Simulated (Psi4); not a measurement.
Psi4 was given this input for the radical CH3–CH–SH, with the C–H bond of its CH group stretched to twice its length:
```
memory 2 GB

molecule {
0 2
  C    -1.66842791    0.12558021    0.07261586
  C    -0.37718120   -0.53131894    0.37612092
  S     1.11984478    0.10961833   -0.18661617
  H    -2.01138632   -0.08788961   -0.94779789
  H    -2.43483778   -0.23552594    0.75727740
  H    -1.58775511    1.20871890    0.17291752
  H    -0.30512686   -2.65351632    0.71661936
  H     0.73127142    1.38765345   -0.23532908
}

set basis def2-svp
set reference uks

energy('blyp')
print_variables()
```

### Question
What dipole moment does Psi4 1.11 with BLYP/def2-SVP give?

### Answer
3.03 D

### Question
What is the computed nuclear repulsion energy (BLYP/def2-SVP)?

### Answer
97.4496 Eh

### Question
What is the computed total energy (BLYP/def2-SVP)?

### Answer
-476.9791 Eh

### Question
Predict the <S^2> from BLYP/def2-SVP.

### Answer
0.829

### Question
What number of basis functions does BLYP/def2-SVP give?

### Answer
71

These values belong to the state on which the SCF converged, which isn't shown to be the lowest.
